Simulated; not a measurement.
Compare A (`C[O][GeH]([CH3])[SiH3]`) with its isomer B (`C[SiH2][O][GeH2][CH3]`).

Isolated molecules relaxed with PBE0-D4/def2-TZVP; ΔE leaves out vibrations. CCSD(T)/CBS is the MP2 limit (def2-TZVPP, def2-QZVPP) plus CCSD(T) − MP2 in def2-TZVPP, frozen cores. Functionals use def2-TZVPP. B3LYP here is the variant with VWN-RPA as its local correlation; programs differ in this. For Ge outer-core shells are correlated without core-valence functions, which leaves a few kJ/mol of doubt a bond. Scalar relativity is left out up to krypton. One conformer a species, not always the lowest.

Task: Which is lower in electronic energy at CCSD(T)/CBS, and by how much? (Estimate.)

Result: Computed: B, by 45.9 kcal/mol.

Task: Give E(B) − E(A) in kcal/mol with B3LYP-D4, B3LYP, r2SCAN-D4, PBE-D4, HF/def2-TZVPP, B2PLYP, CCSD(T)/def2-TZVPP. (Best estimate.)

Result: Computed: B3LYP-D4 -43.9, B3LYP -43.7, r2SCAN-D4 -44.5, PBE-D4 -39.4, HF/def2-TZVPP -49.1, B2PLYP -45.6, CCSD(T)/def2-TZVPP -45.3. None reverses the order clearly.

Largest T1 diagnostic: 0.012.

From PBE to PBE0 (25 % exact exchange), in def2-TZVPP and without D4, E(B) − E(A) moves by −2.7 kcal/mol. In def2-TZVPP, CCSD(T) changes the Hartree–Fock value by +3.8 kcal/mol (the triples alone add +0.7 kcal/mol) and MP2 changes it by +1.1 kcal/mol.

Wall times of runs on species here (15 atoms): PBE-D4/def2-TZVPP single point (2 runs), 8 s each on 2 threads, plus one NVIDIA H100 GPU for one of the runs; PBE0-D4/def2-TZVP vibrational analysis, 4.6 min on one NVIDIA H100 GPU, with 2 threads. The processor was AMD EPYC 7R13 (where recorded). Some hosts and some GPUs were shared, so the times are rough. The program was a development build.
